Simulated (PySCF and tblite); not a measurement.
Results of a calculation; reference values are marked as such.
## Conformer ensemble of C6H13FGe, numbered as in [F:1][C@@H:2]1[CH2:3][CH2:4][CH2:5][C@H:6]([GeH3:7])[CH2:8]1

Free energies: PBE0-D3(BJ)/def2-SVP on GFN2-xTB structures plus GFN2-xTB thermal terms, symmetry and mirror images included. Conformers within 2.5 kcal/mol (GFN2-xTB free energy) were kept, 5 at most. GIAO shieldings: WP04/6-31G*. Shifts are against CFCl3 (¹⁹F) at the same level. Codes: tblite and PySCF.

The 6-ring runs over atoms 2–3–4–5–6–8.

```
conformer                                       shape  symmetry  E(GFN2) kcal/mol  E(DFT) kcal/mol  G(298.15 K) kcal/mol  weight %  dipole D
        1  6-ring chair (all substituents equatorial)        C1              3.17             0.00                  0.00      94.5      1.78
        2                6-ring chair (F1, Ge7 axial)        C1              0.00             0.54                  1.68       5.5      2.52
```

Weights (%) against temperature:

```json
{"T (K)": "250", "1": "95.8", "2": "4.2", "S(mix) cal/mol/K": "0.35"}
{"T (K)": "298.15", "1": "94.5", "2": "5.5", "S(mix) cal/mol/K": "0.43"}
{"T (K)": "350", "1": "93.2", "2": "6.8", "S(mix) cal/mol/K": "0.49"}
```

Averaged shifts at 298.15 K. ¹⁹F: -186.4 (F1) ppm.

Coordinates of conformer 1 (Å):

```xyz
21

F     1.507   -0.769    2.550
C     1.136   -0.736    1.215
C     1.948    0.332    0.492
C     1.527    0.392   -0.973
C     0.032    0.677   -1.087
C    -0.785   -0.378   -0.348
Ge   -2.727    0.013   -0.482
C    -0.356   -0.452    1.113
H     1.369   -1.734    0.819
H     1.765    1.294    0.975
H     3.012    0.106    0.581
H     1.753   -0.563   -1.454
H     2.096    1.169   -1.486
H    -0.181    1.662   -0.662
H    -0.261    0.700   -2.140
H    -0.593   -1.352   -0.813
H    -3.042    1.338    0.135
H    -3.181    0.067   -1.906
H    -3.554   -1.016    0.221
H    -0.912   -1.233    1.638
H    -0.563    0.499    1.612
```

Coordinates of conformer 2 (Å):

```xyz
21

F     0.227    1.469    1.307
C     1.085    0.389    1.101
C     1.759    0.538   -0.256
C     0.732    0.477   -1.383
C    -0.121   -0.782   -1.284
C    -0.800   -0.879    0.079
Ge   -2.189    0.523    0.387
C     0.252   -0.878    1.180
H     1.819    0.439    1.915
H     2.297    1.487   -0.292
H     2.485   -0.271   -0.361
H     1.244    0.508   -2.346
H     0.085    1.355   -1.319
H    -0.878   -0.772   -2.073
H     0.511   -1.663   -1.439
H    -1.333   -1.837    0.128
H    -1.941    1.872   -0.194
H    -3.470    0.036   -0.240
H    -2.459    0.671    1.848
H     0.919   -1.738    1.082
H    -0.231   -0.927    2.159
```

Spin–orbit effects of the heavy atoms on shieldings are missing. Unscaled ¹⁹F shifts at such levels can be off by tens of ppm; differences between conformers or isomers are more reliable.

Search and properties took 110 s on 1 thread of Arm Neoverse V2 (shared host) (rough), launched as `OMP_NUM_THREADS=1 python ens_run.py task.json out`.
